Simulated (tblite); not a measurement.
Compound: C3H10BN.
Numbering: `[CH3:1][CH2:2][CH2:3][BH:4][NH2:5]` (hydrogens: H6, H7, H8 on C1; H9, H10 on C2; H11, H12 on C3; H13 on B4; H14, H15 on N5)

Computed with GFN2-xTB (tblite), gas phase: nudged elastic band of 9 images (0 to 8), spring 0.2 eV/Å², climbing image at the end, force threshold 0.05 eV/Å. The top image wasn't refined or checked by frequencies; at this threshold it can lie a kcal/mol or more above the true saddle point of the method.

The band describes a rotation about C2–C3 (chain CH2 carbon, sp3 carbon bound to boron), followed by the dihedral C1–C2–C3–B4, from the optimised start (180°) to a second optimised geometry at -69°.

Problem. Give the energy profile along the converged band.

Solution. 
```csv
image,dihedral (°),E (kJ/mol),C2–C3 (Å),C1···B4 (Å),largest true force (eV/Å)
0,180,0.00,1.529,4.00,0.01
1,-166,1.71,1.531,3.98,0.04
2,-152,6.13,1.534,3.95,0.05
3,-138,11.15,1.538,3.89,0.05
4,-124,13.92,1.541,3.80,0.05
5,-110,12.72,1.540,3.68,0.04
6,-96,8.40,1.538,3.54,0.05
7,-82,3.92,1.534,3.40,0.04
8,-69,2.03,1.532,3.26,0.01
```

Barriers of this band. The top is image 4 at -124°: 13.92 kJ/mol forward and 11.89 kJ/mol back; the end lies 2.03 kJ/mol above the start. The central bond is 0.012 Å longer at the top than at the start.

Problem. What rate follows at 350 K for crossing this barrier forward?

Solution. Taking the electronic barrier for the free energy of activation (no zero-point or entropy terms, transmission 1), rate = (kT/h)·exp(−ΔE/kT) ≈ 6 × 10^10 s⁻¹, whose inverse is 2 × 10^-11 s. An error of 1 kcal/mol in the barrier changes this by a factor of 4, and the method and the loose band can each miss by that much or more.

Problem. How would the two end points share their population at 350 K, from these energies alone?

Solution. exp(−ΔE/kT) with ΔE = 0.021 eV gives 0.5 for the higher one (end) against 1 for the lower, without vibrational, rotational or degeneracy terms. GFN2-xTB can put conformers this close in the wrong order.

Problem. How long is the path, and how are the images spaced?

Solution. Cartesian distances between aligned neighbours (all atoms, Å): 0.64, 0.63, 0.64, 0.66, 0.65, 0.67, 0.66, 0.55; the sum is 5.10 Å, and the top lies 50 % of the way along.

The cost below is that of the whole band run. Cost: about 5 s of CPU time on one thread; the machine was shared, so the figure is rough.
